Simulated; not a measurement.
C₆H₁₁BrN₂⁺, that is 1-ethyl-3-methylimidazolium bromide with one electron fewer. Charge 1, multiplicity 2. Geometry r2SCAN-D4/def2-SVP, that of the neutral singlet; atoms count from 1.

```xyz
20

C     0.442    1.992    1.824
C    -0.484    0.786    1.833
N    -0.616    0.181    0.508
C    -1.150    0.796   -0.612
C    -0.917   -0.028   -1.673
N    -0.247   -1.140   -1.193
C     0.434   -2.144   -1.988
C     0.022   -0.943    0.117
H     0.555    2.379    2.848
H     0.038    2.803    1.197
H     1.429    1.695    1.432
H    -0.088    0.001    2.494
H    -1.496    1.043    2.190
H    -1.662    1.754   -0.555
H    -1.179    0.072   -2.723
H     0.108   -2.055   -3.031
H     0.196   -3.152   -1.618
H     1.520   -1.956   -1.894
H     0.416   -1.697    0.791
Br    2.680   -0.387    0.053
```

In the doublet geometry the species has come apart into loosely held pieces.

Question: Estimate the Mulliken populations from the PBE0/def2-TZVP orbitals of the program.

Answer: 
```
atom  charge (e)  spin (α − β)
  C1       -0.37          0.01
  C2       -0.19          0.00
  N3        0.08          0.05
  C4       -0.08          0.07
  C5       -0.07          0.07
  N6        0.04          0.05
  C7       -0.32          0.00
  C8       -0.10         -0.04
  H9        0.17          0.00
 H10        0.14          0.00
 H11        0.16          0.00
 H12        0.16          0.00
 H13        0.18          0.00
 H14        0.22          0.00
 H15        0.22          0.00
 H16        0.18          0.00
 H17        0.18          0.00
 H18        0.19          0.00
 H19        0.27          0.01
Br20       -0.07          0.80
```
Mulliken values and Mayer orders depend strongly on the basis.

Question: Where does the spin sit?

Answer: Summed by element: C 0.10, N 0.10, H 0.00, Br 0.80, of 1 unpaired in all. Largest on single atoms: Br20 0.80, C5 0.07, C4 0.07.

Question: And the Mayer bond orders between bonded heavy atoms (over 0.3)?

Answer: C1–C2 1.02 (1.52 Å); C2–N3 0.87 (1.46 Å); N3–C4 1.20 (1.39 Å); N3–C8 1.33 (1.35 Å); C4–C5 1.59 (1.36 Å); C5–N6 1.22 (1.38 Å); N6–C7 0.89 (1.45 Å); N6–C8 1.31 (1.35 Å).
